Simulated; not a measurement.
## Nudged elastic band run: CH$_{4}$Cl$_{2}$Si

Input:

```yaml
crystal:
  periodic: [false, false, false]
  atoms:
    - { symbol: Si, position_ang: [0.075744, 0.018811, 0.215914] }
    - { symbol: H, position_ang: [-0.224087, -0.16059, 1.651856] }
    - { symbol: Cl, position_ang: [2.135216, 0.213338, 0.044098] }
    - { symbol: C, position_ang: [-0.763688, 1.499574, -0.548171] }
    - { symbol: H, position_ang: [-1.852579, 1.390469, -0.491184] }
    - { symbol: H, position_ang: [-0.477226, 2.414241, -0.016873] }
    - { symbol: H, position_ang: [-0.482034, 1.608951, -1.600405] }
    - { symbol: Cl, position_ang: [-0.534447, -1.711595, -0.755335] }
basis:
  gaussian: { orbitals: "6-31G*" }
hamiltonian:
  xc: b3lyp
neb:
  order_check: false
  images: 7
  f_tol: 0.03
  max_iterations: 48
  final_atoms:
    - { symbol: Si, position_ang: [-0.21587071, 0.09052554, -0.17692326] }
    - { symbol: H, position_ang: [1.81846814, -0.30161334, 1.33954256] }
    - { symbol: Cl, position_ang: [2.86317575, -0.39696539, 2.12292144] }
    - { symbol: C, position_ang: [-1.17714955, 1.60454122, -0.80671976] }
    - { symbol: H, position_ang: [-2.24601576, 1.52602697, -0.56186627] }
    - { symbol: H, position_ang: [-0.78254688, 2.52958409, -0.37056532] }
    - { symbol: H, position_ang: [-1.10803427, 1.67776016, -1.90209635] }
    - { symbol: Cl, position_ang: [-1.27512771, -1.45666024, -1.14439305] }
  initial_path:
    images:
      - { positions_ang: [[0.075744, 0.018811, 0.215914], [-0.224087, -0.16059, 1.651856], [2.135216, 0.213338, 0.044098], [-0.763688, 1.499574, -0.548171], [-1.852579, 1.390469, -0.491184], [-0.477226, 2.414241, -0.016873], [-0.482034, 1.608951, -1.600405], [-0.534447, -1.711595, -0.755335]] }
      - { positions_ang: [[0.05676804, 0.0143753, 0.16291975], [-0.0030229, -0.1180911, 1.6206063], [2.16732598, 0.16110838, 0.1719623], [-0.79284622, 1.50553807, -0.56819166], [-1.87256671, 1.359935, -0.58658283], [-0.57371161, 2.38877151, 0.02545028], [-0.45369658, 1.68051084, -1.58541554], [-0.651351, -1.71894899, -0.74084861]] }
      - { positions_ang: [[0.03779207, 0.00993959, 0.10992549], [0.21804121, -0.0755922, 1.5893566], [2.19943596, 0.10887875, 0.2998266], [-0.82200444, 1.51150214, -0.58821232], [-1.89255441, 1.329401, -0.68198165], [-0.67019722, 2.36330202, 0.06777357], [-0.42535915, 1.75207067, -1.57042607], [-0.768255, -1.72630297, -0.72636222]] }
      - { positions_ang: [[0.01881611, 0.00550389, 0.05693124], [0.43910531, -0.0330933, 1.5581069], [2.23154593, 0.05664913, 0.4276909], [-0.85116266, 1.5174662, -0.60823298], [-1.91254212, 1.298867, -0.77738048], [-0.76668284, 2.33783253, 0.11009685], [-0.39702173, 1.82363051, -1.55543661], [-0.885159, -1.73365696, -0.71187582]] }
      - { positions_ang: [[-0.00015986, 0.00106818, 0.00393698], [0.66016942, 0.0094056, 1.5268572], [2.26365591, 0.0044195, 0.5555552], [-0.88032088, 1.52343027, -0.62825364], [-1.93252983, 1.268333, -0.87277931], [-0.86316845, 2.31236303, 0.15242014], [-0.36868431, 1.89519035, -1.54044714], [-1.00206301, -1.74101094, -0.69738943]] }
      - { positions_ang: [[-0.05408757, 0.02343252, -0.04127808], [0.9497441, -0.06834913, 1.48002854], [2.41353587, -0.09592672, 0.94739676], [-0.95452805, 1.54370801, -0.67287017], [-2.01090131, 1.33275649, -0.79505105], [-0.84301306, 2.3666683, 0.02167378], [-0.5535218, 1.8408328, -1.63085944], [-1.07032918, -1.66992327, -0.80914034]] }
      - { positions_ang: [[-0.10801528, 0.04579686, -0.08649314], [1.23931878, -0.14610387, 1.43319988], [2.56341583, -0.19627295, 1.33923832], [-1.02873522, 1.56398574, -0.7174867], [-2.08927279, 1.39717998, -0.71732279], [-0.82285767, 2.42097356, -0.10907259], [-0.73835929, 1.78647526, -1.72127175], [-1.13859536, -1.59883559, -0.92089124]] }
      - { positions_ang: [[-0.161943, 0.0681612, -0.1317082], [1.52889346, -0.2238586, 1.38637122], [2.71329579, -0.29661917, 1.73107988], [-1.10294238, 1.58426348, -0.76210323], [-2.16764427, 1.46160348, -0.63959453], [-0.80270227, 2.47527882, -0.23981895], [-0.92319678, 1.73211771, -1.81168405], [-1.20686154, -1.52774792, -1.03264215]] }
      - { positions_ang: [[-0.21587071, 0.09052554, -0.17692326], [1.81846814, -0.30161334, 1.33954256], [2.86317575, -0.39696539, 2.12292144], [-1.17714955, 1.60454122, -0.80671976], [-2.24601576, 1.52602697, -0.56186627], [-0.78254688, 2.52958409, -0.37056532], [-1.10803427, 1.67776016, -1.90209635], [-1.27512771, -1.45666024, -1.14439305]] }
```

Command:

```bash
$ dft run input.yaml --threads 1 --pin off --max-ram 2048MiB --backend cpu --events-out ev --progress --plain --runs-dir out
```

Output, in part (warnings, iteration lines, the closing report on the highest movable image, with atoms numbered from 0):

```
NEB end point (image 0): max|allowed force component| = 5.782e-3 eV/Å (the criterion of neb.relax_end_points is 1.000e-2)
NEB end point (image 8): max|allowed force component| = 2.465e-2 eV/Å (the criterion of neb.relax_end_points is 1.000e-2)
NEB iter   1: max|band force component| = 3.738e0 eV/Å  barrier→ = 4.2164 eV  barrier← = 1.4634 eV  Δτ_max = 0.2000 Å  (228 SCF iters)
NEB iter   2: max|band force component| = 1.373e0 eV/Å  barrier→ = 3.4983 eV  barrier← = 0.7453 eV  Δτ_max = 0.2000 Å  (197 SCF iters)
NEB iter   3: max|band force component| = 2.799e0 eV/Å  barrier→ = 3.4307 eV  barrier← = 0.6777 eV  Δτ_max = 0.1018 Å  (198 SCF iters)
NEB iter   4: max|band force component| = 2.131e0 eV/Å  barrier→ = 3.4039 eV  barrier← = 0.6508 eV  Δτ_max = 0.0987 Å  (199 SCF iters)
NEB iter   5: max|band force component| = 1.227e0 eV/Å  barrier→ = 3.3335 eV  barrier← = 0.5805 eV  Δτ_max = 0.2000 Å  (197 SCF iters)
NEB iter   6: max|band force component| = 7.830e-1 eV/Å  barrier→ = 3.2618 eV  barrier← = 0.5087 eV  Δτ_max = 0.1037 Å  (203 SCF iters)
NEB iter   7: max|band force component| = 7.419e-1 eV/Å  barrier→ = 3.2001 eV  barrier← = 0.4470 eV  Δτ_max = 0.2000 Å  (200 SCF iters)
NEB iter   8: max|band force component| = 2.456e0 eV/Å  barrier→ = 3.1709 eV  barrier← = 0.4179 eV  Δτ_max = 0.1009 Å  (195 SCF iters)
NEB iter   9: max|band force component| = 4.876e-1 eV/Å  barrier→ = 3.1391 eV  barrier← = 0.3860 eV  CI = image 3  Δτ_max = 0.0849 Å  (191 SCF iters)
NEB iter  10: max|band force component| = 4.133e-1 eV/Å  barrier→ = 3.1106 eV  barrier← = 0.3575 eV  CI = image 3  Δτ_max = 0.1229 Å  (189 SCF iters)
NEB iter  11: max|band force component| = 2.566e-1 eV/Å  barrier→ = 3.0981 eV  barrier← = 0.3451 eV  CI = image 3  Δτ_max = 0.0649 Å  (190 SCF iters)
NEB iter  12: max|band force component| = 1.498e-1 eV/Å  barrier→ = 3.0984 eV  barrier← = 0.3453 eV  CI = image 3  Δτ_max = 0.0493 Å  (186 SCF iters)
NEB iter  13: max|band force component| = 1.354e-1 eV/Å  barrier→ = 3.0972 eV  barrier← = 0.3442 eV  CI = image 3  Δτ_max = 0.0493 Å  (183 SCF iters)
NEB iter  14: max|band force component| = 1.808e-1 eV/Å  barrier→ = 3.0967 eV  barrier← = 0.3436 eV  CI = image 3  Δτ_max = 0.0249 Å  (180 SCF iters)
NEB iter  15: max|band force component| = 7.166e-2 eV/Å  barrier→ = 3.0966 eV  barrier← = 0.3435 eV  CI = image 3  Δτ_max = 0.0198 Å  (172 SCF iters)
NEB iter  16: max|band force component| = 3.023e-2 eV/Å  barrier→ = 3.0965 eV  barrier← = 0.3435 eV  CI = image 3  Δτ_max = 0.0148 Å  (163 SCF iters)
NEB iter  17: max|band force component| = 2.378e-2 eV/Å  barrier→ = 3.0965 eV  barrier← = 0.3435 eV  CI = image 3  Δτ_max = 0.0000 Å  (333 SCF iters)
Total energy: -34025.12322895 eV, -1250.4002156071 hartree
Atom 0 at    -0.515828    -0.086779     0.385376 Å, force     0.002665    -0.004098     0.002145 eV/Å
Atom 1 at     0.893527    -0.160812     1.284148 Å, force     0.000996    -0.002068     0.000017 eV/Å
Atom 2 at     2.258828     0.246774     0.619383 Å, force     0.001093     0.001387     0.000634 eV/Å
Atom 3 at    -0.905038     1.491982    -0.565979 Å, force    -0.009521     0.007015     0.003767 eV/Å
Atom 4 at    -1.982725     1.544862    -0.767435 Å, force     0.004569     0.000068    -0.002930 eV/Å
Atom 5 at    -0.614490     2.369402     0.021054 Å, force     0.000278    -0.001962    -0.000974 eV/Å
Atom 6 at    -0.380018     1.514353    -1.527107 Å, force     0.001405    -0.000908    -0.003077 eV/Å
Atom 7 at    -0.877357    -1.646583    -0.949541 Å, force    -0.001487     0.000567     0.000419 eV/Å
Dipole moment:    -0.667478     0.331945     0.015283 e Å
```

The forces met the threshold. Neighbouring images differ by up to 1.7 eV, so the band resolves the path poorly. A vibrational analysis at the climbing image gives one clearly imaginary mode, 693i cm⁻¹: a first-order saddle point. The orbitals stay closed-shell, which can raise the energy where a bond breaks towards radicals; this wasn't checked here.

Final band (atoms are numbered from 1 in the order of the input):

| image | path coordinate (Å) | energy (eV) | Si1–H2 (Å) | Si1–Cl3 (Å) | H2–Cl3 (Å) |
| --- | --- | --- | --- | --- | --- |
| 0 | 0.00 | 0.00 | 1.48 | 2.08 | 2.88 |
| 1 | 0.57 | 0.37 | 1.46 | 2.12 | 2.51 |
| 2 | 1.15 | 2.09 | 1.46 | 2.42 | 2.02 |
| 3 | 1.72 | 3.10 | 1.67 | 2.80 | 1.57 |
| 4 | 2.33 | 2.89 | 2.21 | 3.25 | 1.33 |
| 5 | 2.93 | 2.82 | 2.43 | 3.57 | 1.31 |
| 6 | 3.54 | 2.78 | 2.50 | 3.75 | 1.31 |
| 7 | 4.15 | 2.76 | 2.55 | 3.85 | 1.31 |
| 8 | 4.76 | 2.75 | 2.57 | 3.87 | 1.31 |

Time of the run: 8.2 min on 1 thread of Arm Neoverse V1, on a shared host, peak memory 0.19 GiB.
